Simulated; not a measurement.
Values are calculated unless marked as measured or tabulated.
Neutral berkelium inside a hard spherical wall (all orbitals vanish at R), configuration held at [Rn] 5f9 7s2 and not refilled when levels cross. Level of theory: scalar-relativistic Kohn-Sham, PBE, spin-polarised, spherical densities, finite nucleus; open shells are filled with parallel spins first (spin-orbit coupling, left out, can overturn this in heavy ions); Fermi nuclear charge, rms radius 5.82 fm (estimated from 0.836 A^(1/3) + 0.57 fm) (a radial shooting solver on a logarithmic mesh with Libxc functionals). Eigenvalues in eV for spin up, with the zero of energy where the potential of the charges vanishes at infinity; a dash marks a level that is unbound or too diffuse for the functional's potential to be trusted. A positive occupied level is held by the wall or, in an anion where self-interaction has pushed it up, behind a barrier. The pressure on the wall is -dE/dV.

| R (bohr) | E (hartree) | kinetic (hartree) | e(6s) | e(6p) | e(5f) | e(7s) | e(6d, empty) | e(7p, empty) | pressure (GPa) |
|---|---|---|---|---|---|---|---|---|---|
| free | -32048.2444 | 38540.972 | -55.371 | -24.556 | -4.721 | -4.049 | -1.108 | -0.926 | 0 |
| 12 | -32048.2442 | 38540.976 | -55.344 | -24.529 | -4.695 | -4.028 | -1.072 | -0.792 | 0.00471 |
| 10 | -32048.2423 | 38540.994 | -55.236 | -24.422 | -4.588 | -3.939 | -0.954 | -0.501 | 0.0487 |
| 8 | -32048.2297 | 38541.085 | -54.798 | -23.992 | -4.158 | -3.529 | -0.496 | 0.474 | 0.514 |
| 7 | -32048.2061 | 38541.224 | -54.270 | -23.478 | -3.636 | -2.941 | 0.075 | 1.689 | 1.75 |
| 6 | -32048.1436 | 38541.540 | -53.321 | -22.573 | -2.696 | -1.656 | 1.162 | 4.139 | 6.45 |
| 5 | -32047.9646 | 38542.354 | -51.550 | -20.929 | -0.908 | 1.399 | 3.374 | 9.526 | 28.0 |
| 3.5 | -32046.4703 | 38548.923 | -43.591 | -13.410 | 7.678 | 20.404 | 14.647 | 38.440 | 493 |
| 3 | -32044.3732 | 38557.774 | -36.285 | -5.686 | 16.018 | 41.708 | 26.223 | 67.257 | 1680 |
| 2.5 | -32038.7326 | 38579.944 | -21.657 | 11.602 | 32.566 | 89.248 | 51.508 | 126.96 | 6880 |
| 1.5 | -31950.7653 | 38880.732 | 140.31 | 217.83 | 164.75 | 556.02 | 316.02 | 658.10 | 292000 |

Time and hardware: 11 timed runs behind this needed 0.31 to 0.39 s of wall time each (median 0.36 s), on one thread (processor not recorded).
